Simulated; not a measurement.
Species: Gd4+. Configuration: [Xe] 4f5 6s1 (not the ground configuration).

Method: Dirac Kohn-Sham, LDA (Slater exchange, Perdew-Zunger correlation), spin-unpolarised, spherical densities, finite nucleus; open shells fill j = l - 1/2 first; Fermi nuclear charge, rms radius 5.1569 fm; computed with a radial shooting solver on a logarithmic mesh with Libxc functionals.

Energy parts (hartree):
part                       energy
total                 -11267.7518
kinetic                12283.6296
electron-nucleus      -27559.2219
Hartree                 4247.7475
exchange-correlation    -239.9070

Orbitals (lengths in bohr, moments of r in powers of bohr; <r^-3> diverges for s and p1/2):
| orbital | occ. | eigenvalue (hartree) | <r^-3> |
|---|---|---|---|
| 1s1/2 | 2 | -1839.425 | - |
| 2s1/2 | 2 | -305.4629 | - |
| 2p1/2 | 2 | -290.2921 | - |
| 2p3/2 | 4 | -264.7566 | 9894 |
| 3s1/2 | 2 | -69.48718 | - |
| 3p1/2 | 2 | -62.89246 | - |
| 3p3/2 | 4 | -57.65844 | 2095 |
| 3d3/2 | 4 | -46.21547 | 352.1 |
| 3d5/2 | 6 | -45.07464 | 313.0 |
| 4s1/2 | 2 | -15.72885 | - |
| 4p1/2 | 2 | -13.15529 | - |
| 4p3/2 | 4 | -11.96841 | 476.3 |
| 4d3/2 | 4 | -7.70964 | 68.67 |
| 4d5/2 | 6 | -7.49238 | 60.26 |
| 4f5/2 | 5 | -2.42097 | 9.542 |
| 4f7/2 | 0 | -2.38846 | 9.247 |
| 5s1/2 | 2 | -3.62669 | - |
| 5p1/2 | 2 | -2.85207 | - |
| 5p3/2 | 4 | -2.65133 | 80.38 |
| 6s1/2 | 1 | -1.28582 | - |

The highest occupied level is 6s1/2 at -34.989 eV. The configuration is held as typed, so some empty levels lie below it. Summed over all electrons, <r^2> = 38.09 bohr^2, which gives a Langevin (diamagnetic) susceptibility term of -30.2 x 10^-6 cm^3/mol. The density falls to 0.001 e/bohr^3 at r = 3.84 bohr. The electron density at the nucleus is 6.261e+05 e/bohr^3.

The run behind this needed 0.18 s on one thread (processor not recorded).
